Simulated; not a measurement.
Two members of one family (Series AlEt2X), computed with an electronic-structure code in the gas phase. The two geometries come from different levels. Binding counts from free atoms in the multiplicity of their measured ground term, without zero-point energy. A dash marks a value that wasn't run or was left out as unsound. The structures are stationary points that may keep the symmetry of their start. Remarks come from the PBE and PBE0 runs and from stability tests at other levels; not every state was tested. HOMO above LUMO (over both spins in singlets and doublets, within one spin in higher multiplets; at PBE or PBE0), or a gap under 0.15 eV within one spin, warns that the state may not be the lowest or that an electron is smeared out.

First: AlEt2Me (singlet, charge 0, PBE0-D4/def2-SVP geometry).

```xyz
19

Al    0.076    0.375    0.154
C    -0.374    0.291   -1.767
C    -1.880    0.398   -2.041
H     0.007   -0.659   -2.186
H     0.156    1.094   -2.310
H    -2.120    0.338   -3.116
H    -2.451   -0.407   -1.547
H    -2.300    1.353   -1.680
C     0.116   -1.280    1.231
C     1.528   -1.849    1.424
H    -0.527   -2.042    0.754
H    -0.336   -1.084    2.221
H     1.533   -2.771    2.030
H     2.007   -2.104    0.462
H     2.197   -1.135    1.933
C     0.509    2.101    0.986
H     1.588    2.316    0.873
H     0.294    2.125    2.067
H    -0.024    2.941    0.511
```

```
              level  HOMO (eV)  LUMO (eV)  gap (eV)  vertical triplet (eV)  binding per atom (eV)
    PBE-D4/def2-SVP      -5.59      -1.26      4.32                      –                   3.96
   PBE-D4/def2-TZVP      -5.66      -1.35      4.31                      –                   3.94
r2SCAN-D4/def2-TZVP      -5.89      -1.03      4.86                   4.31                   3.90
   PBE0-D4/def2-SVP      -6.86      -0.49      6.38                      –                   3.94
  PBE0-D4/def2-TZVP      -6.89      -0.56      6.32                   4.57                   3.91
```

Remarks: gap within one spin near zero at PBE or PBE0 (triplet), HOMO above LUMO (triplet).

Second: AlEt2(OiPr) (singlet, charge 0, PBE-D4/def2-SVP geometry).

```xyz
26

Al    0.311    0.239    0.983
C    -0.443   -1.426    1.744
C    -1.484   -2.241    0.965
H    -0.842   -1.145    2.748
H     0.441   -2.067    1.984
H    -1.806   -3.154    1.510
H    -2.402   -1.651    0.758
H    -1.096   -2.577   -0.020
C     1.198    1.569    2.140
C     1.798    2.799    1.443
H     1.980    1.028    2.726
H     0.458    1.879    2.916
H     2.279    3.502    2.158
H     2.567    2.513    0.695
H     1.027    3.373    0.887
O     0.309    0.663   -0.685
C    -0.060    0.253   -1.981
C    -1.584    0.192   -2.123
C     0.610   -1.072   -2.353
H     0.315    1.034   -2.688
H    -2.005   -0.600   -1.468
H    -1.884   -0.032   -3.167
H    -2.036    1.161   -1.833
H     1.709   -0.997   -2.230
H     0.243   -1.893   -1.701
H     0.398   -1.351   -3.406
```

What does the change do? Estimate second minus first.


```csv
level,Δ HOMO (eV),Δ LUMO (eV),Δ gap (eV),Δ vertical triplet (eV),Δ binding per atom (eV)
PBE-D4/def2-SVP,0.05,0.57,0.52,–,0.19
PBE-D4/def2-TZVP,0.02,0.53,0.51,–,0.17
r2SCAN-D4/def2-TZVP,0.00,0.54,0.54,0.47,0.16
PBE0-D4/def2-SVP,0.02,0.59,0.57,–,0.17
PBE0-D4/def2-TZVP,-0.01,0.53,0.53,0.53,0.16
```

Wall-clock times: PBE0-D4/def2-SVP single point (2 runs, 19 to 26 atoms), 2 to 4.1 s each; PBE-D4/def2-SVP single point (2 runs, 19 to 26 atoms), 2 to 5.5 s each; PBE-D4/def2-TZVP single point (4 runs, 19 to 26 atoms), 2.3 to 7 s each; r2SCAN-D4/def2-TZVP single point (4 runs, 19 to 26 atoms), 3.4 to 13 s each; PBE0-D4/def2-TZVP single point (6 runs, 19 to 26 atoms), 3.3 to 11 s each; PBE0-D4/def2-SVP relaxation (19 atoms), 16 s; PBE-D4/def2-SVP relaxation (26 atoms), 46 s. They ran on one NVIDIA H100 GPU, with 2 threads of AMD EPYC 7R13. Launch command of the longest: `dft run in.yaml --threads 2 --pin off --events-out ev --progress --plain --max-ram 22528MiB --backend cuda --devices 0, --max-vram 18GiB`. Each time covers all that its run computed. The hosts and some GPUs were shared, and the program was a development build.
